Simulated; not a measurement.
Reactions of CH$_{8}$Sn$_{2}$ (`[SnH3][CH2][SnH3]`).

Gas-phase electronic energies from the program, PBE0-D4/def2-TZVP geometries. CBS: MP2 limit from def2 TZ/QZ plus the TZ coupled-cluster correction, frozen cores. This one scheme is used for every species. DFT in def2-TZVPP. Elements past krypton have def2 core potentials. For Ge, Sn outer-core shells are correlated without core-valence functions, which leaves a few kJ/mol of doubt a bond. Scalar relativity is left out up to krypton. Each species was taken in one conformer, which may not be the lowest. Close contacts that the SMILES don't draw, and that count in the energies: Sn···O 2.65 Å in `CC(=O)[O][SnH3]`.

```csv
reaction,CCSD(T)/CBS(def2) (kcal/mol)
`[SnH3][CH2][SnH3]` + acetic acid → `CC(=O)[O][SnH3]` + `[CH3][SnH3]`,?
`[SnH3][CH2][SnH3]` + `[OH][GeH3]` → `[OH][GeH2][SnH3]` + `[CH3][SnH3]`,-12.6
`[SnH3][CH2][SnH3]` + `COBO` → `OB[O][SnH3]` + `C[CH2][SnH3]`,-20.5
`[SnH3][CH2][SnH3]` + CH₃NH₂ → `CN[CH2][SnH3]` + `[SnH4]`,17.2
`[SnH3][CH2][SnH3]` + `O=C=NBCl` → `O=C=[N][SnH3]` + `ClB[CH2][SnH3]`,2.5
`[SnH3][CH2][SnH3]` + disilane → `[SiH3][SiH2][SnH3]` + `[CH3][SnH3]`,?
`[SnH3][CH2][SnH3]` + `CC[SiH2]N` → `N[SiH2][SnH3]` + `CC[CH2][SnH3]`,2.3
`[SnH3][CH2][SnH3]` + `NCF` → `FC[NH][SnH3]` + `[CH3][SnH3]`,-1.0
`[SnH3][CH2][SnH3]` + H₂O → `[OH][SnH3]` + `[CH3][SnH3]`,?
`[SnH3][CH2][SnH3]` + `C=C=C(N)F` → `C=C=[C](F)[SnH3]` + `N[CH2][SnH3]`,13.1
```

Task: Fill in the missing values. (An estimate is asked.)

Result: the program gave: `[SnH3][CH2][SnH3]` + acetic acid → `CC(=O)[O][SnH3]` + `[CH3][SnH3]`: -14.3 kcal/mol; `[SnH3][CH2][SnH3]` + disilane → `[SiH3][SiH2][SnH3]` + `[CH3][SnH3]`: -11.2 kcal/mol; `[SnH3][CH2][SnH3]` + H₂O → `[OH][SnH3]` + `[CH3][SnH3]`: -5.3 kcal/mol.

Largest T1 diagnostic: 0.016, for `O=C=NBCl`.

Wall times of runs on species here (3 to 14 atoms): PBE0-D4/def2-TZVPP single point (27 runs), 0.2 to 9.5 s each; PBE0-D4/def2-TZVP relaxation (27 runs), 0.8 to 74 s each; PBE0-D4/def2-TZVP vibrational analysis (21 runs), 0.8 s to 6.9 min each; CCSD(T)/def2-TZVPP single point (27 runs), 0.3 s to 6.6 min each. They ran on 2 to 4 threads of various AMD EPYC, Arm Neoverse and Intel Xeon processors (where recorded). Some hosts were shared, and the program was a development build.
